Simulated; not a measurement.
Values are calculated unless marked as measured or tabulated.
C, configuration [He] 2s2 2p1.5 3s0.5 (fractional occupations, a model configuration). Code: a radial shooting solver on a logarithmic mesh with Libxc functionals. Model: non-relativistic Kohn-Sham, RPBE, spin-unpolarised, spherical densities, point nucleus.

X-ray form factor f0, the Fourier transform of the density (f0(0) = 6):

| sin(theta)/lambda (1/angstrom) | f0 (electrons) |
|---|---|
| 0.05 | 5.485 |
| 0.1 | 4.784 |
| 0.15 | 4.129 |
| 0.2 | 3.490 |
| 0.25 | 2.936 |
| 0.3 | 2.501 |
| 0.4 | 1.954 |
| 0.5 | 1.683 |
| 0.6 | 1.533 |
| 0.8 | 1.321 |
| 1 | 1.114 |
| 1.25 | 0.868 |
| 1.5 | 0.660 |
| 2 | 0.375 |

The run behind this took 0.08 s (wall time) on one thread (processor not recorded).
